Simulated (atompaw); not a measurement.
## How hard is this Mg PAW (atompaw) potential?

```
Element                 : Mg (Z = 12)
Generator               : atompaw 4.2.0.5
Type                    : PAW
Functional              : PBEsol
Relativity              : scalar-relativistic
Frozen core             : [Ne]
Valence charge          : 2
Reference configuration : 3s2 3p0
Partial waves           : 3s (bound): rc 2.50 bohr; 3s channel at 2.85 Ry: rc 2.70 bohr; 3p (bound, empty): rc 2.70 bohr; 3p channel at 3.65 Ry: rc 2.70 bohr
Local potential         : bessel scheme, radius 2.55 bohr
Core correction         : smooth core density matched at 1.80 bohr
Augmentation charge     : besselshape compensation charge, radius 2.05 bohr; PAW radius 2.70 bohr; waves and projectors: custom polynom2 7 10 vanderbiltortho
```

The pseudo-atom Hamiltonian at the reference potential is diagonalised in spherical Bessel functions j_l(qr) that vanish at 20 bohr, with q² up to the cutoff. All-electron valence levels (Ry): 3s -0.3439, 3p -0.0959.

How do the lowest levels (Ry) of each channel move with the cutoff, and are there ghosts?

| cutoff (Ry) | s #1 | s #2 | p #1 | p #2 | d #1 | d #2 | f #1 | f #2 | Σ f·Δε (mRy) |
| --- | --- | --- | --- | --- | --- | --- | --- | --- | --- |
| 8 | -0.3437 | 0.0041 | -0.0951 | 0.0456 | 0.0552 | 0.1390 | 0.1084 | 0.2319 | 0.4 |
| 10 | -0.3437 | 0.0041 | -0.0956 | 0.0454 | 0.0552 | 0.1390 | 0.1084 | 0.2319 | 0.4 |
| 12 | -0.3438 | 0.0041 | -0.0956 | 0.0454 | 0.0552 | 0.1390 | 0.1084 | 0.2319 | 0.2 |
| 400 | -0.3439 | 0.0040 | -0.0959 | 0.0453 | 0.0552 | 0.1390 | 0.1084 | 0.2319 | 0.0 |

Result: no extra level below or beside the all-electron valence levels (s, p, d, f tested); 10 mRy is reached at 6 Ry and 1 mRy at 8 Ry.

Cost: the atompaw run behind this took 2.1 s (wall time) on one thread (processor not recorded).
